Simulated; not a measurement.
Computed with an electronic-structure code on PBE0-D4/def2-TZVP structures; ΔE is electronic, products minus reactants. CCSD(T)/CBS adds triple-zeta CCSD(T) − MP2 to the extrapolated MP2 energy (def2 sets, frozen cores). Functionals use def2-TZVPP. Elements past krypton have def2 core potentials. For Ga, In outer-core shells are correlated without core-valence functions, which leaves a few kJ/mol of doubt a bond. Scalar relativity is left out up to krypton. Each species was taken in one conformer, which may not be the lowest.

Reaction (redistribution): `C[CH](C)[Ga]([OH])[OH]` + `[OH][In]([F])[SH]` → `[OH][Ga]([OH])[F]` + `C[CH](C)[In]([OH])[SH]`

CCSD(T)/CBS gives -9.4 kJ/mol.

(1) Another level gave -14.4 kJ/mol. Which?
A. MP2/def2-TZVPP
B. CCSD/def2-TZVPP
C. B2PLYP/def2-TZVPP
D. ωB97X-V/def2-TZVPP

Largest T1 diagnostic among the species: 0.016.

Results:

(1) C. B2PLYP -14.4, ωB97X-V -9.2, CCSD/def2-TZVPP -20.8, MP2/def2-TZVPP -26.5 kJ/mol.

In def2-TZVPP, CCSD(T) changes the Hartree–Fock value by −5.2 kJ/mol (the triples alone add −0.2 kJ/mol) and MP2 changes it by −10.7 kJ/mol. From PBE to PBE0 (25 % exact exchange), in def2-TZVPP and without D4, ΔE moves by −3.6 kJ/mol.

CCSD(T)/CBS has its own doubt, a few kJ/mol and more with outer-core shells, so smaller differences from it don't rank the levels.

Wall-clock times of runs on species here (6 to 15 atoms): PBE0-D4/def2-TZVPP single point (4 runs), 2.2 to 13 s each on 2 threads, plus one NVIDIA H100 GPU for 2 of the runs; PBE0-D4/def2-TZVP vibrational analysis, 1.8 min on 2 threads. The processor was AMD EPYC 7R13 (where recorded). Some hosts and some GPUs were shared with other jobs. The program was a development build.
